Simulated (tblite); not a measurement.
C$_{3}$H$_{9}$O$_{2}$Si, charge -1, singlet, at a GFN2-xTB geometry (a state made from the parent by changing its charge); GFN1-xTB in tblite 0.6.0.

Here is a job for tblite.
```
$ tblite run mol.xyz --method gfn1 --charge -1 --spin 0 --spin-polarized --json tblite.json --no-restart

# file mol.xyz
15

C      2.46842346     0.30477657     0.59119244
C      1.60192143     0.33709671    -0.66871802
O      0.34021329     0.81336480    -0.42774031
Si    -0.75926394    -0.26152185     0.29288622
C     -2.40721014     0.60949017    -0.10839282
O     -0.60552491    -1.73516665    -0.12118654
H      2.01365806    -0.38414541     1.29593960
H      3.48071133    -0.02387669     0.35682533
H      2.50533093     1.29449392     1.04310792
H      1.55114720    -0.68440977    -1.07387705
H      2.08005575     0.98685192    -1.42442120
H     -0.57932770     0.03223762     1.75778108
H     -3.19146877     0.13585944     0.47872011
H     -2.67694303     0.50066257    -1.15560617
H     -2.40978391     1.66986662     0.12804844
```

Problem. Write the output that tblite gives for this input, abridged.

Solution. 
```
xTB calculator
 | screened Coulomb repulsion
 | Coulomb electrostatics
 |  * isotropic Klopman-Ohno-Mataga-Nishimoto electrostatics
 |  * onsite third-order electrostatics
 | DFT-D3(BJ) dispersion correction
 | Interactions (1)
 | [1] spin polarization

halogen bonding energy    0.0000000000000E+00 Eh
repulsion energy          2.1477298630477E-01 Eh
dispersion energy        -5.1806867764577E-03 Eh
interaction energy        0.0000000000000E+00 Eh
number of electrons       3.8000000000000E+01 e
integral cutoff           2.8146159136829E+01 bohr

------------------------------------------------------------
  cycle        total energy    energy error   density error
------------------------------------------------------------
      1     -22.57014087230  -2.2779733E+01   4.3794256E-01
      2     -22.83218748768  -2.6204662E-01   2.4503518E-01
      3     -22.83825094060  -6.0634529E-03   7.9328226E-02
      4     -22.83994219646  -1.6912559E-03   1.2518251E-02
      5     -22.84065163675  -7.0944029E-04   3.2995656E-03
      6     -22.84068615029  -3.4513539E-05   1.9781445E-03
      7     -22.84071317248  -2.7022195E-05   6.7620214E-04
      8     -22.84071604388  -2.8714011E-06   3.1089337E-04
      9     -22.84071680449  -7.6060530E-07   1.1718904E-05
------------------------------------------------------------

electronic energy        -2.3050309104016E+01 Eh
total energy             -2.2840716804488E+01 Eh

Post processing:
 | Mayer-Wiberg bond orders

[Info] JSON dump of results written to 'tblite.json'
```
